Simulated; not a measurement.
Species: Hs2+. Configuration: [Rn] 5f14 6d(up 4, down 1) 7s(up 0.5, down 0.5) (fractional occupations, a model configuration). All-electron calculation, scalar-relativistic Kohn-Sham, PBE, spin-polarised, spherical densities, point nucleus. Program: a radial shooting solver on a logarithmic mesh with Libxc functionals.

Normalised radial functions P(r) = r R(r), r in bohr:

```
   r/bohr * 6d down (the largest magnitude, 0.804, reaches the edge; | marks zero)
0.0007364                             *
 0.001006                             *
 0.001363                             *
 0.001863                             *
 0.002545                             *
 0.003476                             *
 0.004711                             *
 0.006436                             *
 0.008793                             *
  0.01192                             *
  0.01628                             |*
  0.02224                             | *
  0.03014                             |  *
  0.04118                             |   *
  0.05626                             |     *
  0.07686                             |     *
   0.1042                             |  *
   0.1423                          *  |
   0.1944                     *       |
   0.2635                       *     |
     0.36                             |    *
   0.4918                             |            *
   0.6665                             |      *
   0.9105                   *         |
    1.244     *                       |
    1.699  *                          |
    2.303        *                    |
    3.146                  *          |
    4.298                         *   |
    5.825                            *|
    7.958                             *
```

6d down: eigenvalue -21.887 eV, 3 radial nodes at r = 0.124, 0.320, 0.766 bohr, <r> = 1.90 bohr, 90 % of the charge inside 2.86 bohr.

Timing: the run behind this took 0.41 s on one thread (processor not recorded).
